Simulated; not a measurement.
Values are calculated unless marked as measured or tabulated.
The radon ion Rn5+, 81 electrons, occupied as [Hg] 6p1. Level of theory: Dirac Kohn-Sham, BLYP, spin-unpolarised, spherical densities, point nucleus; open shells fill j = l - 1/2 first (a radial shooting solver on a logarithmic mesh with Libxc functionals).

Normalised radial functions P(r) = r R(r) (large component), r in bohr:

```
   r/bohr * 5s1/2, o 5p1/2, + 5d3/2 (the largest magnitude, 1.38, reaches the edge; | marks zero, & curves that meet)
 0.002556                             +o  *
 0.003436                             +o  *
  0.00462                             + o  *
 0.006212                             + o  *
 0.008351                             +  o *
  0.01123                             +  *o
   0.0151                             +*   o
   0.0203                           * |+     o
  0.02729                        *    | +    o
  0.03669                      *      |  +  o
  0.04932                      *      |  o +
  0.06632                          o* |      +
  0.08916                     o       |     * +
   0.1199                   o         |      +   *
   0.1612                          o  |+   *
   0.2167                     *+      |        o
   0.2913             *   +           |              o
   0.3917                      +  *   |   o
   0.5266              o              |    +           *
    0.708   o                         |                 +        *
   0.9519        o                    |                   * +
     1.28                   o         |        *       +
    1.721                          o  | *      +
    2.313                             &  +
     3.11                             &+
    4.181                             &
    5.622                             &
```

5s1/2: eigenvalue -256.68 eV, 4 radial nodes at r = 0.0173, 0.0704, 0.182, 0.418 bohr, <r> = 0.768 bohr, 90 % of the charge inside 1.09 bohr. 5p1/2: eigenvalue -207.44 eV, 3 radial nodes at r = 0.0587, 0.174, 0.421 bohr, <r> = 0.810 bohr, 90 % of the charge inside 1.16 bohr. 5d3/2: eigenvalue -103.82 eV, 2 radial nodes at r = 0.168, 0.473 bohr, <r> = 1.04 bohr, 90 % of the charge inside 1.54 bohr.

Cost: the calculation behind this took 0.24 s of wall time on one thread (processor not recorded).
